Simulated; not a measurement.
Rf II, configuration [Rn] 5f14 6d1 7s2. Method: scalar-relativistic Kohn-Sham, SCAN, spin-unpolarised, spherical densities, finite nucleus; meta-GGA in the generalised Kohn-Sham scheme; Fermi nuclear charge, rms radius 5.95 fm (estimated from 0.836 A^(1/3) + 0.57 fm); computed with a radial shooting solver on a logarithmic mesh with Libxc functionals.

Normalised radial functions P(r) = r R(r), r in bohr:

| r | 5d | 6p | 6d |
|---|---|---|---|
| 0.002458 | 0.0006 | 0.0146 | 0.0001 |
| 0.003413 | 0.0013 | 0.0237 | 0.0003 |
| 0.0047 | 0.0030 | 0.0377 | 0.0007 |
| 0.006524 | 0.0069 | 0.0590 | 0.0017 |
| 0.008984 | 0.0154 | 0.0883 | 0.0038 |
| 0.01247 | 0.0342 | 0.1262 | 0.0085 |
| 0.01731 | 0.0728 | 0.1648 | 0.0181 |
| 0.02384 | 0.1439 | 0.1849 | 0.0357 |
| 0.0331 | 0.2654 | 0.1557 | 0.0659 |
| 0.04558 | 0.4266 | 0.0490 | 0.1057 |
| 0.06327 | 0.5716 | -0.1255 | 0.1411 |
| 0.08784 | 0.5372 | -0.2490 | 0.1312 |
| 0.121 | 0.1655 | -0.1499 | 0.0371 |
| 0.1679 | -0.4787 | 0.1751 | -0.1223 |
| 0.2312 | -0.8225 | 0.3446 | -0.1982 |
| 0.321 | -0.2924 | 0.0061 | -0.0477 |
| 0.4456 | 0.8286 | -0.4705 | 0.2268 |
| 0.6137 | 1.4230 | -0.3018 | 0.2810 |
| 0.8519 | 1.0771 | 0.4531 | -0.0243 |
| 1.173 | 0.4590 | 0.9542 | -0.4389 |
| 1.629 | 0.1054 | 0.8404 | -0.6873 |
| 2.261 | 0.0124 | 0.4303 | -0.6594 |
| 3.113 | 0.0007 | 0.1376 | -0.4751 |
| 4.322 | 0.0000 | 0.0218 | -0.2470 |
| 5.952 | 0.0000 | 0.0018 | -0.0840 |
| 8.262 | 0.0000 | 0.0000 | -0.0159 |
| 11.47 | 0.0000 | 0.0000 | -0.0014 |

5d: eigenvalue -180.30 eV, 2 radial nodes at r = 0.132, 0.351 bohr, <r> = 0.686 bohr, 90 % of the charge inside 0.993 bohr. 6p: eigenvalue -42.088 eV, 4 radial nodes at r = 0.0503, 0.143, 0.322, 0.709 bohr, <r> = 1.47 bohr, 90 % of the charge inside 2.12 bohr. 6d: eigenvalue -9.676 eV, 3 radial nodes at r = 0.131, 0.340, 0.836 bohr, <r> = 2.40 bohr, 90 % of the charge inside 3.72 bohr.

Empty levels of this run are not shown, since the potential may be unsettled where no density lies.

The calculation behind this took 0.2 s of wall time on one thread (processor not recorded).
